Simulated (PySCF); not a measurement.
**Ionisation energy of No⁶⁴⁺ by level of theory**

No⁶⁴⁺ [Kr] 4d2 (3F) → No⁶⁵⁺ [Kr] 4d1 (2D), as a difference of total energies. Calculation: PySCF 2.14, in an even-tempered Gaussian basis (17 s from 11 bohr⁻², ratio 2.5; 11 p from 14 bohr⁻², ratio 2.5; 8 d from 14 bohr⁻², ratio 2.5; 4 f from 57 bohr⁻², ratio 2.7; 3 g from 85 bohr⁻², ratio 2.7); no relativity, point nucleus. Correlated levels: outer shells: [Ar] 3d10 frozen; virtual orbitals above 40 to 60 times the deepest correlated orbital energy dropped. The calculations carry no spin-orbit coupling.

```
                method  ionisation energy (eV)
                   UHF                  4320.4
                   LDA                  4322.4
                   PBE                  4322.6
                  PBE0                  4322.5
                r2SCAN                  4322.1
                  BP86                  4323.0
                 B97-3                  4322.8
    MP2 (outer shells)                  4319.3
SCS-MP2 (outer shells)                  4319.3
```

Spin-orbit coupling is strong in these open shells (close to jj coupling). The scalar numbers leave it out and a first-order estimate fails, so it can dominate the gap to the real levels.

The gap to the reference is mostly relativistic.

For comparison: 4413 ± 24 eV (theoretical estimate listed by NIST; NIST Atomic Spectra Database, ionization energies).
